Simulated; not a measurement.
All-electron atom: neutral flerovium in [Rn] 5f14 6d10 7s2 7p2 (a chosen configuration; the ground configuration is not known).

Method: scalar-relativistic Kohn-Sham, PBE, spin-unpolarised, spherical densities, point nucleus; computed with a radial shooting solver on a logarithmic mesh with Libxc functionals.

Energy parts (eV):
total: -1345218.72
kinetic: 1856604.10
electron-nucleus: -3656439.57
Hartree: 473922.78
exchange-correlation: -19306.02

Orbitals (lengths in bohr, moments of r in powers of bohr; <r^-3> diverges for s and p1/2):
| orbital | occ. | eigenvalue (eV) | <r> | <r^-3> | <1/r> | <r^2> |
|---|---|---|---|---|---|---|
| 1s | 2 | -203917.0 | 0.009354 | - | 203.6 | 0.0001291 |
| 2s | 2 | -41927.13 | 0.03942 | - | 47.74 | 0.001877 |
| 2p | 6 | -30721.27 | 0.04060 | 127200 | 32.16 | 0.002035 |
| 3s | 2 | -11277.96 | 0.1035 | - | 16.76 | 0.01232 |
| 3p | 6 | -8305.019 | 0.1145 | 33770 | 12.60 | 0.01527 |
| 3d | 10 | -6637.362 | 0.1060 | 2865 | 11.29 | 0.01310 |
| 4s | 2 | -3252.290 | 0.2208 | - | 7.270 | 0.05511 |
| 4p | 6 | -2294.846 | 0.2511 | 9884 | 5.740 | 0.07160 |
| 4d | 10 | -1660.944 | 0.2595 | 792.7 | 5.121 | 0.07735 |
| 4f | 14 | -1081.437 | 0.2459 | 186.0 | 4.754 | 0.06958 |
| 5s | 2 | -861.0173 | 0.4347 | - | 3.437 | 0.2113 |
| 5p | 6 | -542.1485 | 0.5084 | 2861 | 2.749 | 0.2899 |
| 5d | 10 | -309.7482 | 0.5720 | 204.0 | 2.351 | 0.3702 |
| 5f | 14 | -98.2379 | 0.6727 | 35.80 | 1.924 | 0.5243 |
| 6s | 2 | -164.8950 | 0.8772 | - | 1.577 | 0.8566 |
| 6p | 6 | -77.3987 | 1.106 | 598.3 | 1.195 | 1.368 |
| 6d | 10 | -17.0982 | 1.546 | 26.09 | 0.8379 | 2.749 |
| 7s | 2 | -15.8188 | 2.147 | - | 0.5981 | 5.194 |
| 7p | 2 | -3.2070 | 3.620 | 39.91 | 0.3485 | 15.28 |

The highest occupied level is 7p at -3.207 eV. Summed over all electrons, <r^2> = 94.12 bohr^2, which gives a Langevin (diamagnetic) susceptibility term of -74.5 x 10^-6 cm^3/mol. The density falls to 0.001 e/bohr^3 at r = 4.85 bohr.

Cost: the run behind this took 0.29 s of wall time on one thread of Arm Neoverse N1. The host was shared with other jobs.
